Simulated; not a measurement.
Two structures of CH₉F₃OSi₂, closed shell, reached by relaxing down either side of one saddle point (PBE0-D4/def2-TZVP). Energies are electronic, without zero-point energy. Computed with an electronic-structure code (basis: def2-TZVPP and def2-QZVPP); correlated methods freeze the cores. Extrapolation: Hartree–Fock as exp(−7.88 √X), correlation as X^−2.97. First:

```
atom    x (Å)    y (Å)    z (Å)
 Si1  -0.5470   1.1248  -0.6826
 Si2   1.1246  -0.2862  -1.5327
  F3  -2.0013   0.5579  -1.0503
  F4  -0.4524   2.5050  -1.4887
  C5  -0.4666   1.5232   1.1184
  H6  -0.7986  -2.0306   1.0481
  O7  -0.8782  -1.7405   0.1344
  H8   1.4018  -1.4226   1.1373
  F9   1.1607  -1.6574   2.0053
 H10   2.1347   0.5061  -2.2862
 H11   1.8850  -0.9188  -0.4087
 H12   0.5926  -1.3586  -2.4055
 H13  -0.4719   0.6198   1.7293
 H14  -1.3176   2.1486   1.4012
 H15   0.4492   2.0786   1.3368
 H16  -1.8151  -1.6495  -0.0562
```

Second:

Si1  (-1.631, 0.751, 0.019)
Si2  (2.233, -0.758, -1.357)
F3  (-3.171, 1.122, 0.022)
F4  (-1.081, 1.271, -1.372)
C5  (-0.737, 1.457, 1.444)
H6  (-0.163, -1.557, 0.834)
O7  (-1.496, -0.886, 0.057)
H8  (1.868, 0.391, -0.492)
F9  (0.642, -1.797, 1.258)
H10  (2.895, -0.238, -2.582)
H11  (3.159, -1.667, -0.642)
H12  (1.005, -1.489, -1.759)
H13  (-1.196, 1.134, 2.381)
H14  (-0.756, 2.547, 1.406)
H15  (0.303, 1.124, 1.441)
H16  (-1.875, -1.404, -0.658)
(Å)

Task: Which bonds change from the first to the second?

Result: CH₆F₂Si₂ ([CH3][Si]([F])([F])[SiH3]) + H₂O + HF → CH₄F₂OSi ([CH3][Si]([OH])([F])[F]) + SiH₄ + HF; bonds formed: Si1–O7, Si2–H8, H6–F9; bonds broken: Si1–Si2, H6–O7, H8–F9.

Task: Give the saddle point's structure and its height above each. (Judge from chemistry; the value comes from the calculation.)

Result: By the calculation: 1.787 eV above the first and 3.203 eV above the second (CCSD(T) at an estimated basis limit (MP2 extrapolated from triple and quadruple zeta, plus CCSD(T) − MP2 in triple zeta)).
Si1  (-0.597, 0.490, -0.314)
Si2  (1.471, -0.585, -1.474)
F3  (-1.950, 0.369, -1.163)
F4  (0.094, 1.653, -1.226)
C5  (-0.793, 1.355, 1.307)
H6  (-0.140, -1.424, 0.982)
O7  (-0.955, -1.272, 0.307)
H8  (1.058, -0.522, 0.229)
F9  (1.089, -1.134, 1.364)
H10  (2.533, 0.414, -1.713)
H11  (2.022, -1.953, -1.314)
H12  (0.479, -0.612, -2.582)
H13  (-1.587, 0.918, 1.916)
H14  (-1.026, 2.406, 1.121)
H15  (0.134, 1.304, 1.882)
H16  (-1.832, -1.406, 0.680)
(Å)

The T1 diagnostic stays at or below 0.013.

Labels in which every atom is bracketed show which atoms are joined, not bond orders.

For scale, one of the runs: CCSD(T)/def2-TZVPP, 365 basis functions, launched by `dft run in.yaml --threads 4 --pin off --events-out ev --progress --plain --max-ram 46080MiB --backend cuda --devices 0, --max-vram 37GiB`. Time: 18 s of wall clock on 4 CPU threads of an AMD EPYC 7R13 and a share of one NVIDIA H100; the host was shared. Peak host memory: 0.9 GiB.
